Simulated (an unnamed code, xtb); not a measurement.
Two structures of BH5InOSi

Structure I: a doublet given by its coordinates. Structure II: `B[O][In][SiH3]`, a doublet. Both are isolated molecules in the gas phase, relaxed with PBE0-D3(BJ)/def2-SVP; the shapes shown needn't be the lowest conformers.

I (Å):

```xyz
9

B    -1.0011   -0.5310    2.7117
In    1.8147   -1.9093    1.9992
O     0.6486   -1.1793    0.3663
Si   -0.7922   -0.4612    0.5738
H    -0.0700    0.1457    3.1129
H    -1.0247   -1.7246    2.9584
H    -1.9529   -1.2073    0.0021
H    -2.0677    0.0319    2.4884
H    -0.8370    0.9795    0.1825
```

Close contacts (Å): B1–Si4 2.15, In2–O3 2.14, O3–Si4 1.62, B1–H5 1.22, B1–H6 1.22, B1–H8 1.23, Si4–H7 1.49, Si4–H9 1.49.

II (Å):

```xyz
9

B    -0.0394   -0.5925    4.3444
In    0.6061   -0.5196    1.2886
O    -0.4329   -0.6836    3.0746
Si   -1.1849   -0.8580   -0.6995
H    -0.8703   -0.7315    5.2288
H     1.1278   -0.3739    4.6490
H    -2.2348    0.2020   -0.6026
H    -1.8088   -2.2112   -0.5763
H    -0.4810   -0.7481   -2.0126
```

Q: Estimate which is lower in electronic energy at CCSD(T)/def2-SVP + ΔMP2/def2-TZVPP, and by roughly how much.

A: Not settled: CCSD(T)/def2-SVP + ΔMP2/def2-TZVPP gives E(II) − E(I) = +22.5 kJ/mol, but this leans on the basis-set step: CCSD(T) alone gives −31.6 kJ/mol.

Level by level:

```
                             level              geometry  E(II) − E(I) (kJ/mol)  departure from the last row (kJ/mol)  job, with rough time for the two
              PBE0-D3(BJ)/def2-SVP  PBE0-D3(BJ)/def2-SVP                    −9.9                                 −32.4                optimisation, 93 s
                       HF/def2-SVP  PBE0-D3(BJ)/def2-SVP                   −65.1                                 −87.6           part of the CCSD(T) run
                      MP2/def2-SVP  PBE0-D3(BJ)/def2-SVP                   −34.7                                 −57.2           part of the CCSD(T) run
                  CCSD(T)/def2-SVP  PBE0-D3(BJ)/def2-SVP                   −31.6                                 −54.0                      single point
CCSD(T)/def2-SVP + ΔMP2/def2-TZVPP  PBE0-D3(BJ)/def2-SVP                   +22.5                                                      single point, 42 s
```

PBE0-D3(BJ)/def2-SVP, HF/def2-SVP, MP2/def2-SVP, CCSD(T)/def2-SVP put the two in the other order. The largest departure from CCSD(T)/def2-SVP + ΔMP2/def2-TZVPP is that of HF/def2-SVP, 87.6 kJ/mol. Levels run at GFN2-xTB geometries aren't shown. The last row adds to CCSD(T) the change of the MP2 difference between the two basis sets, here +54.0 kJ/mol, a large step that makes the value less sure.

With harmonic frequencies from PBE0-D3(BJ)/def2-SVP (ideal gas, rigid rotor, one conformer each, 298.15 K, 1 atm): on the last row, ΔE + ΔZPE = +21.5 kJ/mol. A mode under 50 cm⁻¹ makes harmonic enthalpies and free energies unreliable, so none is given.

Open shells are spin-unrestricted. The correlated steps freeze 11 core orbitals; the filled d shell of In is correlated, in a basis made for valence electrons. Atoms past krypton carry core potentials in the def2 sets and no spin–orbit term is included. Run with the unnamed code; the last row on 2 threads of Intel(R) Xeon(R) 6975P-C (Granite Rapids) on a shared host.

Cost: 14 timed runs behind this (inputs of 9 atoms), on 2 threads of Intel Xeon 6975P-C (Granite Rapids). The machines were shared with other jobs. The unnamed code was a development build.
